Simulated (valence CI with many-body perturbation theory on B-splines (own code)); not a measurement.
**E1 line list for Md94+**

Method: relativistic CI+MBPT: five valence electrons over a frozen Dirac-Fock core [He], a basis of 9 s, 9 p, 8 d, 6 f, 3 g, 1 h functions for each j, with the one-electron correlation potential Σ1, the two-electron term Σ2, the three-electron term Σ3, Breit, model QED; selected CI, second order for the rest (own B-spline code, finite nucleus).

The last digits are not significant, and no measured levels were compared; by estimate large intervals hold to a few tenths of a per cent, small ones and those within an open d or f shell to about a per cent. Among the levels kept, up to 1500 cm⁻¹ of a level comes from second order outside the variational space, and about a tenth of that is noise between levels of different J, which matters for small intervals.

Lines 51 to 100 of 262 in falling wavelength, among levels below 25466 eV, chosen from the strongest by gf and those to the six lowest levels. Wavelengths and rates use the calculated energies. Electric multipoles are in the length gauge, E1 and E2 with the static RPA response of the core. Weak lines are less certain than strong ones. Lines between different terms over intervals too small for the method are left out, as are lines whose strength nearly cancels. The highest levels of a list are the least certain.

Levels are named by their leading jj configuration (3d3/2^4 stands for four electrons in 3d with j = 3/2), which in mixed levels can hold well under half, so a name can repeat and another be missing. Letters in brackets count levels of one name in rising energy.

```tsv
λ vac (Å)	Upper	Lower	A (s⁻¹)	S (a.u.) with core polarisation	S without
6.073	(2s^2 2p1/2 2p3/2 3p3/2) J=7/2	(2s^2 2p1/2 2p3/2 3s) J=5/2	4.11e+13	3.64e-02	3.64e-02
6.071	(2s^2 2p1/2 2p3/2 3d3/2) J=1/2 [a]	(2s^2 2p1/2 2p3/2 3p1/2) J=1/2	2.58e+13	5.71e-03	5.71e-03
6.064	(2s^2 2p1/2 2p3/2 3d3/2) J=5/2 [b]	(2s^2 2p1/2 2p3/2 3p1/2) J=5/2	8.56e+12	5.65e-03	5.65e-03
6.060	(2s^2 2p1/2 2p3/2 3p3/2) J=5/2 [a]	(2s^2 2p1/2 2p3/2 3s) J=3/2 [a]	4.03e+13	2.65e-02	2.65e-02
6.037	(2s 2p1/2^2 2p3/2 3p3/2) J=1/2 [a]	(2s 2p1/2^2 2p3/2 3s) J=3/2 [a]	3.37e+13	7.32e-03	7.32e-03
6.035	(2s^2 2p1/2 2p3/2 3d3/2) J=3/2 [b]	(2s^2 2p1/2 2p3/2 3p1/2) J=5/2	6.16e+12	2.67e-03	2.67e-03
6.034	(2s^2 2p1/2 2p3/2 3p3/2) J=3/2 [a]	(2s^2 2p1/2 2p3/2 3s) J=3/2 [a]	3.89e+12	1.69e-03	1.69e-03
6.024	(2s 2p1/2^2 2p3/2 3p3/2) J=3/2 [b]	(2s 2p1/2^2 2p3/2 3s) J=3/2 [b]	1.86e+13	8.04e-03	8.04e-03
6.012	(2s^2 2p1/2^2 3p3/2) J=3/2	(2s^2 2p1/2^2 3s) J=1/2	4.27e+13	1.83e-02	1.83e-02
6.011	(2s^2 2p1/2 2p3/2 3d3/2) J=3/2 [b]	(2s^2 2p1/2 2p3/2 3p1/2) J=3/2 [a]	5.51e+12	2.36e-03	2.36e-03
6.009	(2s 2p1/2^2 2p3/2 3p3/2) J=3/2 [a]	(2s 2p1/2^2 2p3/2 3s) J=5/2	8.12e+12	3.48e-03	3.48e-03
5.991	(2s^2 2p1/2 2p3/2 3p3/2) J=3/2 [b]	(2s^2 2p1/2 2p3/2 3s) J=3/2 [b]	9.77e+12	4.15e-03	4.15e-03
5.973	(2s^2 2p1/2 2p3/2 3p3/2) J=5/2 [b]	(2s^2 2p1/2 2p3/2 3s) J=3/2 [b]	2.13e+13	1.35e-02	1.35e-02
5.970	(2s 2p1/2^2 2p3/2 3p3/2) J=3/2 [b]	(2s 2p1/2^2 2p3/2 3s) J=1/2	2.37e+13	9.94e-03	9.94e-03
5.962	(2s^2 2p1/2 2p3/2 3d3/2) J=1/2 [b]	(2s^2 2p1/2 2p3/2 3p1/2) J=3/2 [a]	9.41e+12	1.97e-03	1.97e-03
5.956	(2s^2 2p1/2 2p3/2 3p3/2) J=3/2 [b]	(2s^2 2p1/2 2p3/2 3s) J=1/2	1.47e+13	6.12e-03	6.12e-03
5.954	(2s^2 2p1/2 2p3/2 3p3/2) J=3/2 [b]	(2s^2 2p1/2 2p3/2 3s) J=5/2	3.64e+12	1.52e-03	1.52e-03
5.945	(2s 2p1/2^2 2p3/2 3p3/2) J=1/2 [b]	(2s 2p1/2^2 2p3/2 3s) J=1/2	3.38e+13	7.01e-03	7.01e-03
5.945	(2s^2 2p1/2 2p3/2 3d5/2) J=7/2 [a]	(2s 2p1/2^2 2p3/2 3s) J=5/2	5.10e+12	4.23e-03	4.23e-03
5.937	(2s^2 2p1/2 2p3/2 3p3/2) J=5/2 [b]	(2s^2 2p1/2 2p3/2 3s) J=5/2	2.19e+13	1.36e-02	1.36e-02
5.934	(2s 2p1/2^2 2p3/2 3p3/2) J=5/2 [a]	(2s 2p1/2^2 2p3/2 3s) J=5/2	2.15e+13	1.33e-02	1.33e-02
5.912	(2s^2 2p1/2 2p3/2 3p3/2) J=3/2 [b]	(2s^2 2p1/2 2p3/2 3s) J=3/2 [a]	1.62e+13	6.60e-03	6.60e-03
5.858	(2s^2 2p1/2 2p3/2 3p3/2) J=1/2 [b]	(2s^2 2p1/2 2p3/2 3s) J=3/2 [b]	3.46e+13	6.86e-03	6.86e-03
5.825	(2s^2 2p1/2 2p3/2 3p3/2) J=1/2 [b]	(2s^2 2p1/2 2p3/2 3s) J=1/2	1.24e+13	2.41e-03	2.42e-03
5.760	(2s 2p1/2^2 2p3/2 3p3/2) J=5/2 [b]	(2s 2p1/2^2 2p3/2 3s) J=3/2 [a]	4.68e+12	2.65e-03	2.65e-03
5.662	(2s 2p1/2^2 2p3/2 3p3/2) J=1/2 [b]	(2s 2p1/2^2 2p3/2 3s) J=3/2 [a]	7.32e+12	1.31e-03	1.31e-03
2.271	(2s^2 2p1/2^2 4p1/2) J=1/2	(2s^2 2p1/2^2 3d3/2) J=3/2	1.17e+14	1.35e-03	1.35e-03
2.246	(2s^2 2p1/2^2 4s) J=1/2	(2s^2 2p1/2^2 3p3/2) J=3/2	3.18e+14	3.56e-03	3.56e-03
2.163	(2s^2 2p3/2^3) J=3/2	(2s 2p1/2^2 2p3/2^2) J=1/2	4.20e+11	8.40e-06	8.41e-06
2.133	(2s^2 2p1/2^2 4p3/2) J=3/2	(2s^2 2p1/2^2 3d5/2) J=5/2	4.57e+13	8.75e-04	8.75e-04
2.101	(2s^2 2p3/2^3) J=3/2	(2s 2p1/2^2 2p3/2^2) J=5/2	4.69e+11	8.58e-06	8.59e-06
2.044	(2s^2 2p1/2^2 4f5/2) J=5/2	(2s^2 2p1/2^2 3d5/2) J=5/2	7.12e+13	1.80e-03	1.80e-03
2.017	(2s^2 2p1/2^2 4f7/2) J=7/2	(2s^2 2p1/2^2 3d5/2) J=5/2	1.09e+15	3.54e-02	3.54e-02
1.932	(2s^2 2p1/2^2 4d3/2) J=3/2	(2s^2 2p1/2^2 3p3/2) J=3/2	1.01e+14	1.44e-03	1.45e-03
1.910	(2s^2 2p1/2^2 4f5/2) J=5/2	(2s^2 2p1/2^2 3d3/2) J=3/2	1.07e+15	2.20e-02	2.20e-02
1.894	(2s^2 2p1/2 2p3/2 3d3/2) J=5/2 [b]	(2s^2 2p1/2^2 3p3/2) J=3/2	3.18e+13	6.40e-04	6.40e-04
1.878	(2s^2 2p1/2^2 4d5/2) J=5/2	(2s^2 2p1/2^2 3p3/2) J=3/2	5.26e+14	1.03e-02	1.03e-02
1.806	(2s 2p1/2 2p3/2^3) J=3/2 [a]	(2s^2 2p1/2 2p3/2^2) J=1/2	1.89e+12	2.20e-05	2.20e-05
1.791	(2s 2p1/2^2 2p3/2^2) J=5/2	(2s^2 2p1/2^2 2p3/2) J=3/2	8.35e+13	1.42e-03	1.42e-03
1.781	(2s 2p1/2 2p3/2^3) J=3/2 [a]	(2s^2 2p1/2 2p3/2^2) J=5/2	9.15e+12	1.02e-04	1.02e-04
1.777	(2s 2p1/2 2p3/2^3) J=3/2 [a]	(2s^2 2p1/2 2p3/2^2) J=3/2	2.54e+14	2.81e-03	2.81e-03
1.771	(2s 2p1/2 2p3/2^3) J=5/2	(2s^2 2p1/2 2p3/2^2) J=5/2	2.46e+14	4.04e-03	4.04e-03
1.766	(2s 2p1/2 2p3/2^3) J=5/2	(2s^2 2p1/2 2p3/2^2) J=3/2	1.68e+13	2.74e-04	2.75e-04
1.763	(2s 2p1/2 2p3/2^3) J=1/2	(2s^2 2p1/2 2p3/2^2) J=1/2	1.76e+14	9.51e-04	9.52e-04
1.763	(2p1/2^2 2p3/2^3) J=3/2	(2s 2p1/2^2 2p3/2^2) J=3/2	5.22e+14	5.65e-03	5.66e-03
1.763	(2s 2p1/2 2p3/2^3) J=3/2 [b]	(2s^2 2p1/2 2p3/2^2) J=1/2	1.68e+14	1.82e-03	1.82e-03
1.763	(2p1/2^2 2p3/2^3) J=3/2	(2s 2p1/2^2 2p3/2^2) J=1/2	1.27e+14	1.37e-03	1.37e-03
1.761	(2s 2p1/2^2 2p3/2 3p3/2) J=5/2 [b]	(2s^2 2p1/2^2 3p3/2) J=3/2	3.40e+14	5.50e-03	5.50e-03
1.760	(2p1/2 2p3/2^4) J=1/2	(2s 2p1/2 2p3/2^3) J=3/2 [b]	7.04e+14	3.79e-03	3.79e-03
1.760	(2p1/2 2p3/2^4) J=1/2	(2s 2p1/2 2p3/2^3) J=1/2	3.46e+14	1.86e-03	1.86e-03
```

The calculation behind this took 2.9 min on one thread of Arm Neoverse V1. The host was shared, so the time is rough.
